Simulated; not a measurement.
One change: `[BH2][Zn][OH]` becomes `C[BH][Zn][OH]`.

PBE0-D4/def2-TZVP geometries, multiplicity 1. Each molecule was computed in one conformer, which needn't be the lowest.

Scalar relativity is left out up to krypton.

```csv
property,`[BH2][Zn][OH]`
zero-point energy (PBE0-D4/def2-TZVP) / kJ/mol,83.8
HOMO–LUMO gap (PBE0/def2-TZVPP) / eV,5.22
size of the dipole moment (PBE/def2-TZVPP) / D,1.55
HOMO energy (PBE/def2-TZVPP) / eV,-6.52
HOMO–LUMO gap (ωB97M-V/def2-TZVPP) / eV,9.36
HOMO energy (ωB97M-V/def2-TZVPP) / eV,-10.03
```

Problem. Give the same properties after the change, and the shifts. (Estimate.)

Solution. The program gave:
```
                                      property  `C[BH][Zn][OH]`  shift
zero-point energy (PBE0-D4/def2-TZVP) / kJ/mol            159.4   75.6
          HOMO–LUMO gap (PBE0/def2-TZVPP) / eV             5.33   0.11
size of the dipole moment (PBE/def2-TZVPP) / D             1.89   0.34
             HOMO energy (PBE/def2-TZVPP) / eV            -6.18   0.34
       HOMO–LUMO gap (ωB97M-V/def2-TZVPP) / eV             9.39   0.03
         HOMO energy (ωB97M-V/def2-TZVPP) / eV            -9.49   0.54
```

With PBE0 the HOMO rises by 0.51 eV and the LUMO rises by 0.62 eV, so the gap widens by about 0.11 eV. PBE moves the HOMO by 0.34 eV and ωB97M-V by 0.54 eV. The zero-point energy changes by 75.6 kJ/mol with +9 modes. Dipoles are sizes alone; their direction can turn.

Wall times of runs on species here (6 to 9 atoms): PBE0-D4/def2-TZVPP single point (2 runs), 1.6 to 2.6 s each; B97M-V/def2-TZVPP single point (2 runs), 3.8 to 7.5 s each; PBE0-D4/def2-TZVP relaxation (2 runs), 25 to 36 s each; PBE0-D4/def2-TZVP vibrational analysis (2 runs), 62 to 66 s each. They ran on 2 to 4 threads of Arm Neoverse V1 or Intel Xeon Platinum 8488C. The hosts were shared with other jobs. The program was a development build.
